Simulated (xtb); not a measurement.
C₆H₁₅B (SMILES CCB(CC)CC), singlet, at a GFN2-xTB geometry, atoms displaced at random by about 0.06 Å a coordinate; GFN2-xTB (xtb).

A correct input:

xtb was given this input:
```
$ xtb mol.xyz --gfn 2 --chrg 0 --uhf 0 --opt --json

# file mol.xyz
22

B      0.06087797    -0.01935138     0.14978978
C      1.49463912     0.21036393    -0.73082553
C      1.14918622    -0.05550235    -2.24615637
H      2.19361526    -0.36993510    -0.37334352
H      1.55922161     1.32007148    -0.67762372
H      0.41767846     0.46498268    -2.65846108
H      0.90000790    -1.14310806    -2.34473221
H      2.10810227     0.12407545    -2.74437188
C     -1.31777858    -0.20582275    -0.38567036
C     -1.96812119     1.15266431    -0.56670896
H     -1.92197210    -0.74190394     0.34483068
H     -1.38724783    -0.84361424    -1.30315791
H     -1.53755489     1.64543291    -1.44173094
H     -2.11358092     1.63283552     0.21115440
H     -3.05881626     0.93960816    -1.06281788
C      0.37367136     0.09142636     1.67755075
C      0.40834365    -1.18714681     2.40344776
H     -0.46987946     0.54022191     2.20307872
H      1.27395693     0.68662012     2.05154149
H      1.38534322    -1.75458827     1.85192916
H     -0.35901582    -1.96683421     2.14579382
H      0.69256117    -1.24649265     3.34304293
```

It converges to -21.70733 Eh.

Edit:
```diff
-$ xtb mol.xyz --gfn 2 --chrg 0 --uhf 0 --opt --json
+$ xtb mol.xyz --gfn 2 --chrg 0 --uhf 0 --opt --charge=0 --json
```

### Question
What happens when this is run?

### Answer
An option is misspelt. The program ignores the option; the run is otherwise unchanged.

Edit:
```diff
-$ xtb mol.xyz --gfn 2 --chrg 0 --uhf 0 --opt --json
+$ xtb mol.xyz --gfn 2 --chrg 0 --uhf 0 --opt --iterations 3 --json
```

### Question
Predict the outcome of the edited job.

### Answer
--iterations 3 is too few SCF cycles. The run doesn't converge: `-1- scf: Self consistent charge iterator did not converge`.

Edit:
```diff
-$ xtb mol.xyz --gfn 2 --chrg 0 --uhf 0 --opt --json
+$ xtb mol.xyz --gfn 3 --chrg 0 --uhf 0 --opt --json
```

### Question
What happens when this is run?

### Answer
--gfn 3 names no method. The program accepts it and gives the same energy as the correct input, -21.70733 Eh, so here the slip does no harm.
